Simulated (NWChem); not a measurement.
System: GaH$_{5}$SO; SMILES of its parts S.[OH][GaH2]

The following NWChem deck was run.

```
start job
memory heap 200 mb stack 900 mb global 1100 mb
geometry units angstroms noautoz
  Ga     0.399403     0.774976    -0.055261
  H      1.172133     1.122887     1.267399
  H      0.983416     0.657574    -1.503446
  O     -1.410511     1.037632    -0.032454
  H     -1.726370     1.496841     0.752127
  S     -0.215655    -1.835859     0.290110
  H     -1.383373    -1.136666     0.240385
  H     -0.239724    -2.094271    -1.035585
end
basis spherical
  * library def2-svp
end
dft
  xc b3lyp
  iterations 150
  mulliken
end
task dft energy
```

All runs use the structure optimised with PBE0/def2-SVP.

What results follow from this input? (B3LYP/def2-SVP.) Quantities: energy (Ha); highest occupied level (eV); orbital gap (eV); dipole (D).

The energy (Ha) is -2400.93 and the highest occupied level (eV) is -7.38. The orbital gap (eV) is 7.14 and the dipole (D) is 1.69.
